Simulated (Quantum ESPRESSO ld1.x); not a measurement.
Values are calculated unless marked as measured or tabulated.
All-electron atom: Cf16+ in [Hg] 6p2 (not the ground configuration).

Code: ld1.x of Quantum ESPRESSO 7.5. Model: scalar-relativistic Kohn-Sham, LDA (Slater exchange, VWN5 correlation), spin-polarised, spherical densities, point nucleus; open shells are filled with parallel spins first.

Energy parts (eV):
| part | energy |
|---|---|
| total | -894005.8 |
| kinetic | 1086080.9 |
| electron-nucleus | -2268352.7 |
| Hartree | 301895.1 |
| exchange-correlation | -13629.1 |

Orbitals (lengths in bohr, moments of r in powers of bohr; r(max) is where P^2 peaks; r(90%) holds 90 % of the orbital's charge):
1s up: occ. 1; eigenvalue (eV) -136067; <r> 0.01237; r(90%) 0.0231; <r^4> 1.381e-07; r(max) 0.007190
1s down: occ. 1; eigenvalue (eV) -136067; <r> 0.01237; r(90%) 0.0231; <r^4> 1.381e-07; r(max) 0.007190
2s up: occ. 1; eigenvalue (eV) -26345.8; <r> 0.05192; r(90%) 0.0814; <r^4> 0.00001832; r(max) 0.04364
2s down: occ. 1; eigenvalue (eV) -26345.7; <r> 0.05192; r(90%) 0.0814; <r^4> 0.00001832; r(max) 0.04364
2p up: occ. 3; eigenvalue (eV) -21393.9; <r> 0.04937; r(90%) 0.0809; <r^4> 0.00001796; r(max) 0.03808
2p down: occ. 3; eigenvalue (eV) -21393.7; <r> 0.04937; r(90%) 0.0809; <r^4> 0.00001796; r(max) 0.03808
3s up: occ. 1; eigenvalue (eV) -7032.85; <r> 0.1342; r(90%) 0.197; <r^4> 0.0006448; r(max) 0.1241
3s down: occ. 1; eigenvalue (eV) -7032.71; <r> 0.1342; r(90%) 0.197; <r^4> 0.0006447; r(max) 0.1241
3p up: occ. 3; eigenvalue (eV) -5680.09; <r> 0.1401; r(90%) 0.210; <r^4> 0.0008127; r(max) 0.1287
3p down: occ. 3; eigenvalue (eV) -5679.94; <r> 0.1401; r(90%) 0.210; <r^4> 0.0008127; r(max) 0.1287
3d up: occ. 5; eigenvalue (eV) -4627.49; <r> 0.1278; r(90%) 0.198; <r^4> 0.0006329; r(max) 0.1055
3d down: occ. 5; eigenvalue (eV) -4627.35; <r> 0.1278; r(90%) 0.198; <r^4> 0.0006329; r(max) 0.1055
4s up: occ. 1; eigenvalue (eV) -2096.98; <r> 0.2884; r(90%) 0.412; <r^4> 0.01257; r(max) 0.2753
4s down: occ. 1; eigenvalue (eV) -2096.78; <r> 0.2884; r(90%) 0.412; <r^4> 0.01256; r(max) 0.2753
4p up: occ. 3; eigenvalue (eV) -1655.95; <r> 0.3137; r(90%) 0.452; <r^4> 0.01809; r(max) 0.2977
4p down: occ. 3; eigenvalue (eV) -1655.74; <r> 0.3137; r(90%) 0.452; <r^4> 0.01808; r(max) 0.2977
4d up: occ. 5; eigenvalue (eV) -1255.21; <r> 0.3240; r(90%) 0.478; <r^4> 0.02217; r(max) 0.3000
4d down: occ. 5; eigenvalue (eV) -1254.98; <r> 0.3240; r(90%) 0.478; <r^4> 0.02216; r(max) 0.3000
4f up: occ. 7; eigenvalue (eV) -845.611; <r> 0.3140; r(90%) 0.482; <r^4> 0.02267; r(max) 0.2566
4f down: occ. 7; eigenvalue (eV) -845.390; <r> 0.3140; r(90%) 0.482; <r^4> 0.02265; r(max) 0.2566
5s up: occ. 1; eigenvalue (eV) -722.446; <r> 0.5805; r(90%) 0.815; <r^4> 0.1955; r(max) 0.5593
5s down: occ. 1; eigenvalue (eV) -721.990; <r> 0.5803; r(90%) 0.815; <r^4> 0.1951; r(max) 0.5593
5p up: occ. 3; eigenvalue (eV) -577.535; <r> 0.6500; r(90%) 0.918; <r^4> 0.3119; r(max) 0.6225
5p down: occ. 3; eigenvalue (eV) -577.010; <r> 0.6495; r(90%) 0.917; <r^4> 0.3104; r(max) 0.6225
5d up: occ. 5; eigenvalue (eV) -435.282; <r> 0.7289; r(90%) 1.04; <r^4> 0.5126; r(max) 0.6864
5d down: occ. 5; eigenvalue (eV) -434.546; <r> 0.7274; r(90%) 1.04; <r^4> 0.5071; r(max) 0.6861
6s up: occ. 1; eigenvalue (eV) -327.564; <r> 1.095; r(90%) 1.51; <r^4> 2.354; r(max) 1.078
6s down: occ. 1; eigenvalue (eV) -325.110; <r> 1.092; r(90%) 1.51; <r^4> 2.334; r(max) 1.074
5f up: occ. 0; eigenvalue (eV) -296.236; <r> 0.8550; r(90%) 1.25; <r^4> 1.040; r(max) 0.7775
5f down: occ. 0; eigenvalue (eV) -294.992; <r> 0.8505; r(90%) 1.25; <r^4> 1.018; r(max) 0.7752
6p up: occ. 2; eigenvalue (eV) -276.552; <r> 1.228; r(90%) 1.70; <r^4> 3.735; r(max) 1.214
6p down: occ. 0; eigenvalue (eV) -273.746; <r> 1.227; r(90%) 1.70; <r^4> 3.734; r(max) 1.211
6d up: occ. 0; eigenvalue (eV) -222.690; <r> 1.398; r(90%) 1.94; <r^4> 6.369; r(max) 1.388
6d down: occ. 0; eigenvalue (eV) -219.926; <r> 1.402; r(90%) 1.95; <r^4> 6.457; r(max) 1.387
7s up: occ. 0; eigenvalue (eV) -187.900; <r> 1.804; r(90%) 2.47; <r^4> 17.03; r(max) 1.858
7s down: occ. 0; eigenvalue (eV) -186.242; <r> 1.815; r(90%) 2.48; <r^4> 17.41; r(max) 1.864

The highest occupied level is 6p up at -276.55 eV. The configuration is held as typed, so some empty levels lie below it. The density falls to 0.001 e/bohr^3 at r = 2.30 bohr. Summed over all electrons, <r^2> = 19.61 bohr^2, which gives a Langevin (diamagnetic) susceptibility term of -15.5 x 10^-6 cm^3/mol. Spin moment in Bohr magnetons: 2.

Time and hardware: the calculation behind this took 1.1 s of wall time on one thread of Intel Xeon at 2.6 GHz. The host was shared, so the time is rough.
